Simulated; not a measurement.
Basis sets compared for trans-Ti(THF)2F4 (C₈H₁₆F₄O₂Ti). Charge 0, multiplicity 1. Geometry PBE-D4/def2-SVP. The program on 2 threads of AMD EPYC 7R13 on a shared host and a share (18 GiB) of an NVIDIA H100 80GB HBM3; times are rough, and most runs start from earlier orbitals.

```xyz
31

C     2.325    1.980    0.262
C     3.438    2.576   -0.599
C     3.364    1.730   -1.878
C     3.084    0.345   -1.313
C    -2.928   -0.349    0.026
C    -4.099   -1.274    0.346
C    -3.590   -2.031    1.581
C    -2.126   -2.267    1.227
F    -0.663    0.947   -0.593
F     0.567   -1.965    1.042
F     0.521    0.543    1.706
F     0.728   -1.145   -1.408
O     2.209    0.588   -0.177
O    -1.747   -1.088    0.456
Ti    0.283   -0.400    0.183
H     2.526    1.981    1.349
H     1.342    2.461    0.083
H     3.288    3.659   -0.775
H     4.426    2.447   -0.109
H     2.517    2.059   -2.517
H     4.289    1.764   -2.486
H     2.550   -0.348   -1.987
H     4.010   -0.143   -0.936
H    -2.808   -0.103   -1.045
H    -2.964    0.602    0.596
H    -5.037   -0.713    0.526
H    -4.280   -1.979   -0.492
H    -3.672   -1.397    2.488
H    -4.132   -2.977    1.775
H    -1.436   -2.343    2.085
H    -1.985   -3.161    0.584
```

Single mean-field runs in def2-TZVP are fitted with def2-universal-jkfit. Another isomer (singlet) lies 0.43 eV lower at PBE0-D4/def2-TZVP; other spin states weren't run for this one.

Binding counts from free atoms (C triplet, F doublet, O triplet, Ti triplet, H doublet) in the same basis, without a counterpoise term.

```
           level  functions  energy (Eh)  HOMO (eV)  LUMO (eV)  binding per atom (eV)  wall time
       HF/STO-3G        104   -1688.7264      -8.39      10.53                   4.00       21 s
 PBE-D4/def2-SVP        307   -1712.1614      -6.47      -2.39                   4.56      9.5 s
PBE0-D4/def2-SVP        307   -1712.2068      -8.17      -1.75                   4.42       14 s
```

Problem. Estimate the rows for HF/def2-TZVP, PBE-D4/def2-TZVP (with forces), PBE0-D4/def2-TZVP.

Solution. 
```json
{"level": "HF/def2-TZVP", "functions": "575", "energy (Eh)": "-1708.7653", "HOMO (eV)": "-12.31", "LUMO (eV)": "2.66", "binding per atom (eV)": "3.12", "wall time": "4.1 s"}
{"level": "PBE-D4/def2-TZVP (with forces)", "functions": "575", "energy (Eh)": "-1713.2769", "HOMO (eV)": "-6.63", "LUMO (eV)": "-2.60", "binding per atom (eV)": "–", "wall time": "7 s"}
{"level": "PBE0-D4/def2-TZVP", "functions": "575", "energy (Eh)": "-1713.3144", "HOMO (eV)": "-8.25", "LUMO (eV)": "-1.76", "binding per atom (eV)": "4.36", "wall time": "8 s"}
```
